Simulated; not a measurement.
Reactions of C$_{2}$H$_{7}$ClFNOSi (`CN[Si](F)(Cl)OC`).

Gas-phase electronic energies from the program, PBE0-D4/def2-TZVP geometries. CBS: MP2 limit from def2 TZ/QZ plus the TZ coupled-cluster correction, frozen cores. This one scheme is used for every species. For Ge, Se outer-core shells are correlated without core-valence functions, which leaves a few kJ/mol of doubt a bond. Scalar relativity is left out up to krypton. Each species was taken in one conformer, which may not be the lowest.

(1) Order these by ΔE at CCSD(T)/CBS, lowest first. (Estimate.)
A. `CN[Si](F)(Cl)OC` + H₂ → `CN[SiH](F)OC` + HCl
B. `CN[Si](F)(Cl)OC` + `NC([SiH3])S` → `CO[Si](N)(F)Cl` + `CNC([SiH3])S`
C. `CN[Si](F)(Cl)OC` + `[SiH3][SeH]` → `CO[Si](F)(Cl)[SeH]` + `CN[SiH3]`
D. `CN[Si](F)(Cl)OC` + `C[O][GeH]([OH])[F]` → `C[O][GeH]([F])[O]C` + `CO[Si](N)(F)Cl`
E. `CN[Si](F)(Cl)OC` + `O=CCO` → `COCC=O` + `CN[Si](O)(F)Cl`

Largest T1 diagnostic: 0.014, for `O=CCO`.

Results:

(1) B (-13.7 kJ/mol), E (+1.0 kJ/mol), D (+17.1 kJ/mol), C (+32.5 kJ/mol), A (+88.7 kJ/mol).

Wall-clock times of runs on species here: PBE0-D4/def2-TZVP vibrational analysis (8 runs), 0.15 s to 2.9 min each. They ran on 2 to 4 threads of AMD EPYC 7R13 or Arm Neoverse V2 (where recorded), plus one NVIDIA H100 GPU for one of the runs. Some shared hosts and GPUs; development build.
